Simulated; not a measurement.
B(NHMe2)H3 (C2H10BN), relaxed as a singlet with RKS PBE0-D4/def2-SVP, starting from the GFN2-xTB geometry. Force threshold 0.02 eV/Å.

Start:

| atom | x (Å) | y (Å) | z (Å) |
| --- | --- | --- | --- |
| B1 | 1.4493 | 0.4354 | 0.1982 |
| N2 | 0.0449 | -0.3075 | -0.2284 |
| C3 | -0.8172 | 0.5674 | -1.0112 |
| C4 | -0.6566 | -0.8445 | 0.9299 |
| H5 | 0.3526 | -1.0788 | -0.8140 |
| H6 | -0.2765 | 0.9207 | -1.8854 |
| H7 | -1.0804 | 1.4311 | -0.4033 |
| H8 | -1.7316 | 0.0565 | -1.3281 |
| H9 | -1.5635 | -1.3840 | 0.6396 |
| H10 | 0.0053 | -1.5123 | 1.4754 |
| H11 | -0.9248 | -0.0196 | 1.5878 |
| H12 | 1.9508 | 0.7902 | -0.8243 |
| H13 | 2.0974 | -0.3976 | 0.7545 |
| H14 | 1.1501 | 1.3430 | 0.9094 |

Estimate the energy that the relaxation releases and the steps that it takes.

5.4 kJ/mol, in 5 steps; 8 s on 4 threads of Arm Neoverse V1 on a shared host. No frequencies were taken in this run, so the end may be a saddle point.

Does the start keep its bonding and symmetry?

By distances, no bond broke or formed. The bond that changes most is B1–H14, from 1.19 to 1.23 Å (atoms count from 1). Point group Cs at the start, Cs at the end, both within 0.05 Å.

Predict the relaxed structure.


Cartesian coordinates in Å:
```
B 1.4392 0.4337 0.1966
N 0.0471 -0.3033 -0.2255
C -0.8162 0.5756 -1.0212
C -0.6524 -0.8555 0.9393
H 0.3375 -1.0826 -0.8186
H -0.2601 0.9184 -1.9019
H -1.0700 1.4536 -0.4124
H -1.7391 0.0599 -1.3308
H -1.5721 -1.3844 0.6427
H 0.0228 -1.5378 1.4694
H -0.9041 -0.0276 1.6154
H 1.9572 0.7924 -0.8554
H 2.0984 -0.4154 0.7868
H 1.1118 1.3731 0.9156
```
Bond lengths: 2 × C–N 1.47 Å; 1 × B–N 1.63 Å; 6 × C–H 1.10 Å; 3 × B–H 1.23 Å; 1 × H–N 1.02 Å.
